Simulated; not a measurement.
All-electron atom: the rutherfordium ion Rf3+ in [Rn] 5f11 7s2 7p2 (not the ground configuration). All-electron calculation, scalar-relativistic Kohn-Sham, BLYP, spin-polarised, spherical densities, point nucleus; open shells are filled with parallel spins first (spin-orbit coupling, left out, can overturn this in heavy ions). Program: a radial shooting solver on a logarithmic mesh with Libxc functionals.

Local quantities along the radius. ELF = 1/(1 + alpha^2) is the electron localisation function; alpha = (tau - tau_W)/tau_unif compares the Pauli kinetic energy density with that of the uniform gas (summed over spins); s = |grad rho|/(2 (3 pi^2)^(1/3) rho^(4/3)) is the reduced gradient; 4 pi r^2 rho is in e/bohr. tau is taken from the large components.

| r (bohr) | ELF | alpha | s | 4 pi r^2 rho |
|---|---|---|---|---|
| 0.001242 | 1.000 | 0.02176 | 0.8854 | 56.21 |
| 0.001446 | 0.999 | 0.02472 | 0.8363 | 65.52 |
| 0.001696 | 0.999 | 0.02865 | 0.7938 | 76.38 |
| 0.001991 | 0.999 | 0.03376 | 0.7601 | 88.21 |
| 0.002318 | 0.998 | 0.04013 | 0.7358 | 100.1 |
| 0.00272 | 0.998 | 0.04915 | 0.7180 | 113.0 |
| 0.003166 | 0.996 | 0.06094 | 0.7083 | 125.0 |
| 0.003716 | 0.994 | 0.07844 | 0.7055 | 136.7 |
| 0.00436 | 0.989 | 0.1041 | 0.7101 | 146.6 |
| 0.005076 | 0.981 | 0.1403 | 0.7209 | 153.6 |
| 0.005957 | 0.962 | 0.1987 | 0.7378 | 157.5 |
| 0.006991 | 0.922 | 0.2906 | 0.7574 | 157.4 |
| 0.008138 | 0.846 | 0.4267 | 0.7727 | 153.8 |
| 0.00955 | 0.708 | 0.6425 | 0.7737 | 147.4 |
| 0.01112 | 0.541 | 0.9211 | 0.7435 | 140.6 |
| 0.01305 | 0.397 | 1.233 | 0.6616 | 135.5 |
| 0.01531 | 0.335 | 1.409 | 0.5315 | 136.0 |
| 0.01782 | 0.360 | 1.333 | 0.4008 | 143.9 |
| 0.02092 | 0.467 | 1.069 | 0.3083 | 160.3 |
| 0.02435 | 0.602 | 0.8123 | 0.2827 | 180.7 |
| 0.02858 | 0.712 | 0.6367 | 0.3086 | 201.0 |
| 0.03353 | 0.751 | 0.5751 | 0.3659 | 212.2 |
| 0.03904 | 0.717 | 0.6287 | 0.4293 | 209.3 |
| 0.04581 | 0.590 | 0.8328 | 0.4756 | 193.8 |
| 0.05376 | 0.421 | 1.173 | 0.4502 | 175.4 |
| 0.06259 | 0.348 | 1.369 | 0.3369 | 168.2 |
| 0.07345 | 0.425 | 1.164 | 0.2174 | 178.4 |
| 0.0855 | 0.584 | 0.8438 | 0.2013 | 198.0 |
| 0.1003 | 0.692 | 0.6672 | 0.2719 | 209.5 |
| 0.1177 | 0.665 | 0.7100 | 0.3746 | 195.9 |
| 0.1371 | 0.499 | 1.003 | 0.4334 | 165.4 |
| 0.1609 | 0.334 | 1.413 | 0.3453 | 140.1 |
| 0.1888 | 0.397 | 1.233 | 0.1824 | 140.7 |
| 0.2198 | 0.597 | 0.8214 | 0.1723 | 155.2 |
| 0.2579 | 0.707 | 0.6436 | 0.2831 | 155.7 |
| 0.3002 | 0.660 | 0.7180 | 0.4265 | 129.2 |
| 0.3523 | 0.449 | 1.107 | 0.5321 | 89.86 |
| 0.4135 | 0.297 | 1.540 | 0.4229 | 64.55 |
| 0.4813 | 0.414 | 1.190 | 0.2501 | 58.95 |
| 0.5648 | 0.606 | 0.8062 | 0.2621 | 58.79 |
| 0.6576 | 0.622 | 0.7791 | 0.3577 | 53.09 |
| 0.7717 | 0.539 | 0.9242 | 0.4439 | 41.89 |
| 0.9056 | 0.477 | 1.046 | 0.4877 | 31.00 |
| 1.054 | 0.489 | 1.022 | 0.5330 | 22.87 |
| 1.237 | 0.513 | 0.9740 | 0.6486 | 15.74 |
| 1.452 | 0.436 | 1.137 | 0.8362 | 9.709 |
| 1.69 | 0.255 | 1.710 | 0.9782 | 5.673 |
| 1.983 | 0.163 | 2.263 | 0.8764 | 3.467 |
| 2.309 | 0.299 | 1.532 | 0.6910 | 2.633 |
| 2.71 | 0.637 | 0.7550 | 0.7772 | 2.104 |
| 3.18 | 0.767 | 0.5504 | 1.139 | 1.451 |
| 3.702 | 0.710 | 0.6396 | 1.748 | 0.8078 |
| 4.344 | 0.491 | 1.019 | 2.900 | 0.3262 |
| 5.098 | 0.189 | 2.071 | 5.219 | 0.09435 |
| 5.935 | 0.037 | 5.113 | 10.05 | 0.02050 |
| 6.964 | 0.003 | 17.43 | 22.74 | 0.002709 |
| 8.108 | 0.000 | 75.78 | 57.06 | 0.0002513 |

On this mesh the ELF has minima near r = 0.015, 0.063, 0.16, 0.41, 0.91, 2.0 bohr, which separate the shells, and maxima near 0.034 (0.75), 0.10 (0.69), 0.26 (0.71), 0.66 (0.62), 1.2 (0.51), 3.2 (0.77).

Timing: the run behind this took 0.58 s (wall time) on one thread (processor not recorded).
